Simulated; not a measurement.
Reactions of C2H9B2N, SMILES `CB(C)BN`.

Program: an electronic-structure code. Geometries: PBE0-D4/def2-TZVP. ΔE: electronic, gas phase. CCSD(T)/CBS adds triple-zeta CCSD(T) − MP2 to the extrapolated MP2 energy (def2 sets, frozen cores). Double bonds are as drawn, so ΔE can hold a change between cis and trans. Functionals use def2-TZVPP. def2 core potentials past Kr. For Br, Ge, Sn outer-core shells are correlated without core-valence functions, which leaves a few kJ/mol of doubt a bond. Scalar relativity is left out up to krypton. Each species was taken in one conformer, which may not be the lowest. Close contacts that the SMILES don't draw, and that count in the energies: H···Al 2.01 Å in `B[CH](B)[AlH2]`.

| reaction | CCSD/CBS(def2) (eV) | B2PLYP (eV) | HF/CBS(def2) (eV) | CCSD(T)/CBS(def2) (eV) |
| --- | --- | --- | --- | --- |
| `CB(C)BN` + `N[CH2][GeH3]` → `C[B](C)[GeH3]` + `NBCN` | -0.39 | -0.37 | -0.36 | -0.38 |
| `CB(C)BN` + `[OH][SnH]([OH])[Br]` → `C[O][SnH]([OH])[Br]` + `CBBN` | 1.09 | 1.07 | 0.94 | 1.10 |
| `CB(C)BN` + silanol → `NBO[SiH3]` + `CBC` | -1.56 | -1.60 | -1.80 | -1.53 |
| `CB(C)BN` + `C[SiH2]N` → `CB(C)[SiH2]N` + `CBN` | 0.00 | -0.01 | 0.02 | -0.01 |
| `CB(C)BN` + `C=C(O)O` → `C=C(O)OC` + `CBBN` | 0.90 | 0.86 | 0.76 | 0.90 |
| `CB(C)BN` + `B[CH](B)[AlH2]` → `B[CH]([AlH2])BN` + `BB(C)C` | 0.09 | 0.08 | 0.00 | 0.11 |
| `CB(C)BN` + `C[NH][AlH2]` → `BB(C)C` + `C[NH][AlH][NH2]` | 0.40 | 0.46 | 0.34 | 0.43 |
| `CB(C)BN` + CH₃NH₂ → `CNBN` + `CBC` | -1.29 | -1.34 | -1.42 | -1.28 |
| `CB(C)BN` + `C#C/C=C/C` → `C/C=C\BN` + `C#CB(C)C` | -1.09 | -1.08 | -1.14 | -1.09 |
| `CB(C)BN` + `CN(C)[SiH3]` → `CN(C)BN` + `CB(C)[SiH3]` | -0.65 | -0.66 | -0.58 | -0.67 |

Largest T1 diagnostic: 0.014, for `B[CH](B)[AlH2]`.

Wall times of runs on species here (6 to 15 atoms): PBE0-D4/def2-TZVPP single point (28 runs), 1 to 7 s each on 2 to 4 threads; PBE0-D4/def2-TZVP vibrational analysis (24 runs), 22 s to 3.7 min each on 2 to 4 threads, plus one NVIDIA H100 GPU for one of the runs. They ran on various AMD EPYC, Arm Neoverse and Intel Xeon processors (where recorded). Some hosts and some GPUs were shared, so the times are rough. The program was a development build.
